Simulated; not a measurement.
`C[CH](C)[Zn][Cl]` + H–F → `C[CH](C)[Zn][F]` + HCl at 600 K and 1 bar (ligand exchange at a Zn–Cl bond).

Program: an electronic-structure code. Geometries: PBE0-D4/def2-TZVP. ΔE: electronic, gas phase. CCSD(T)/CBS is the MP2 limit (def2-TZVPP, def2-QZVPP) plus CCSD(T) − MP2 in def2-TZVPP, frozen cores. This one scheme is used for every species. Scalar relativity is left out up to krypton. Each species was taken in one conformer, which may not be the lowest.

```json
{"species": "`C[CH](C)[Zn][Cl]`", "CCSD(T)/CBS energy (Eh)": "-2356.58747", "H − E (kJ/mol)": "311.4", "S (J/(mol·K))": "459.9"}
{"species": "H–F", "CCSD(T)/CBS energy (Eh)": "-100.39570", "H − E (kJ/mol)": "42.3", "S (J/(mol·K))": "194.0"}
{"species": "`C[CH](C)[Zn][F]`", "CCSD(T)/CBS energy (Eh)": "-1996.57851", "H − E (kJ/mol)": "312.1", "S (J/(mol·K))": "446.0"}
{"species": "HCl", "CCSD(T)/CBS energy (Eh)": "-460.38127", "H − E (kJ/mol)": "35.4", "S (J/(mol·K))": "207.2"}
```

H − E and S are ideal-gas, rigid-rotor, harmonic terms from PBE0-D4/def2-TZVP, for one conformer and one mirror image of each species. 1 Eh = 2625.50 kJ/mol, R = 8.31446 J/(mol·K).

**Question.** By hand: ΔE, ΔH, ΔS and ΔG.

**Answer.** ΔE = (-1996.57851) + (-460.38127) − (-2356.58747) − (-100.39570) = 0.02339 Eh = 61.4 kJ/mol. Δ(H − E) = 312.1 + 35.4 − 311.4 − 42.3 = -6.2, so ΔH = 55.2 kJ/mol. ΔS = 446.0 + 207.2 − 459.9 − 194.0 = -0.7 J/(mol·K). ΔG = 55.2 − 600 × (-0.7)/1000 = 55.6 kJ/mol.

**Question.** By hand: the equilibrium constant, and the temperature at which ΔG would vanish if ΔH and ΔS stayed fixed.

**Answer.** log₁₀ K = −ΔG/(RT ln 10) = -4.8. ΔH and −TΔS have one sign here, so there is no such temperature. One of them is within its doubt of zero, so this could turn.

The number of gas molecules stays the same, so ΔS is small and ΔH decides. A doubt of 5 kJ/mol in ΔE shifts log₁₀ K by 0.4 here. Other conformers and mirror images would add mixing entropy, several J/(mol·K) or more a flexible species. These are equilibria of isolated gas molecules and say nothing of rates. Largest T1 diagnostic: 0.014 (customary marks: 0.02 for closed shells, 0.045 for open ones).

Wall-clock times of runs on species here (2 to 12 atoms): CCSD(T)/def2-TZVPP single point (2 runs), 0.25 s each on 2 threads; CCSD(T)/def2-QZVPP single point (2 runs), 0.75 to 0.95 s each on 2 threads; PBE0-D4/def2-TZVPP single point (4 runs), 0.15 to 6 s each on 2 to 8 threads; PBE0-D4/def2-TZVP relaxation (4 runs), 0.65 to 24 s each on 2 to 8 threads; PBE0-D4/def2-TZVP vibrational analysis (4 runs), 1.2 s to 3.1 min each on 2 to 8 threads. They ran on Arm Neoverse V1 or Intel Xeon Platinum 8488C (where recorded). Some hosts were shared with other jobs. The program was a development build.
